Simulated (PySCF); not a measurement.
CHAlClF3O (SMILES [OH][Al]([Cl])[C](F)(F)F), singlet, geometry from GFN2-xTB (such geometries of metal compounds can be far from the true shape).

The PySCF input:
```python
from pyscf import gto, scf, dft
from pyscf.prop import polarizability

mol = gto.M(
    atom='''
Al   -0.048151    0.082460    0.898939
C     0.333438   -0.511334   -1.059200
F    -0.542885   -0.023587   -1.965857
F     0.268636   -1.858154   -1.176994
F     1.557844   -0.174595   -1.528233
Cl   -1.120787    1.769478    1.114857
O     0.633337   -0.988953    1.916553
H     1.059656   -1.666459    2.423762
''',
    basis='6-31g',
    charge=0,
    spin=0,
    verbose=3,
)

mf = dft.RKS(mol)
mf.xc = 'camb3lyp'
mf.kernel()
alpha = mf.Polarizability().polarizability()[2, 2]
print('alpha_zz =', alpha)
```

Problem. Predict the number of basis functions from CAMB3LYP/6-31G, polarisability run with PySCF.

Solution. 73

Problem. What Mulliken (on the basis functions themselves) charges in atom order does CAMB3LYP/6-31G, polarisability give?

Solution. Al1 1.07, C2 0.50, F3 -0.28, F4 -0.28, F5 -0.28, Cl6 -0.24, O7 -0.91, H8 0.43

Problem. What total energy does CAMB3LYP/6-31G, polarisability give?

Solution. -1115.9178 Eh

Problem. What HOMO-LUMO gap does CAMB3LYP/6-31G, polarisability give?

Solution. 9.91 eV
